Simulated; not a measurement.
Results at the PBE0-D4/def2-TZVP geometry: HOMO energy (ωB97M-V/def2-TZVPP) -10.30 eV; LUMO energy (PBE/def2-TZVPP) -0.14 eV; size of the dipole moment (PBE/def2-TZVPP) 1.76 D.

Each molecule was computed in one conformer, which needn't be the lowest.

(1) Which molecule gave them?
A. `FCOC[SiH3]`
B. `BB(C)I`
C. `B/C=C/O[SiH3]`
D. `C[SiH](O)CF`

Answers

(1) A. The others give `C[SiH](O)CF`: -10.45, -0.49, 0.79; `B/C=C/O[SiH3]`: -9.72, -2.52, 3.03; `BB(C)I`: -9.75, -2.45, 1.92.

Wall times of runs on species here: PBE0-D4/def2-TZVP vibrational analysis (2 runs), 1.8 to 2.9 min each. They ran on 2 to 4 threads of Intel Xeon 6975P-C or Intel Xeon Platinum 8259CL. Shared hosts; development build.
